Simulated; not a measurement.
Ligand exchange: InH2(SH) + C3H4S → InH(SH)2 + C3H4

Species: InH2(SH), singlet; C3H4S (2-propyne-1-thiol) `C#CCS`, singlet; InH(SH)2, singlet; C3H4 (propyne) `C#CC`, singlet. The partners trade H for SH: In–H and C–SH bonds give way to In–SH and C–H.

Shapes, held fixed at every level: PBE0-D4/def2-TZVP. Flexible molecules stand in one conformer, not always the lowest. Programs: an electronic-structure code. The zero-point and thermal change to 298 K, harmonic and unscaled (PBE0-D4/def2-TZVP), is +9.6 kJ/mol.

```tsv
level	kind	ΔH(298 K) (kJ/mol)	less CCSD(T)/def2-TZVPP
HF/def2-TZVPP	Hartree–Fock	-154.8	-5.9
PBE-D4/def2-TZVPP	GGA	-146.6	+2.3
wB97M-V/def2-TZVPP	range-separated hybrid	-147.2	+1.7
wB97X-V/def2-TZVPP	range-separated hybrid	-146.3	+2.6
B2PLYP/def2-TZVPP	double hybrid	-151.9	-3.0
MP2/def2-SVP	perturbation theory	-153.5	-4.6
CCSD/def2-SVP	coupled cluster or CI	-150.4	-1.5
CCSD(T)/def2-TZVPP	coupled cluster or CI	-148.9	0.0
```

The highest level, CCSD(T)/def2-TZVPP, gives ΔH(298 K) = -148.9 kJ/mol; the levels span -154.8 to -146.3. The column of differences is taken from that level and isn't an error. No measured value is set beside it here. For atoms past krypton def2 sets carry core potentials with scalar relativity. Outer-core shells of In are correlated, in sets that cover them unevenly.

Run times: 28 timed runs behind this (inputs of 5 to 8 atoms) took 0.45 s to 2.6 min of wall time each (median 4.3 s), on 2 to 4 threads of AMD EPYC 7R13 or Arm Neoverse V1 (where recorded), plus one NVIDIA H100 GPU for 2 of the runs. Some hosts and some GPUs were shared, so the times are rough. The program was a development build.
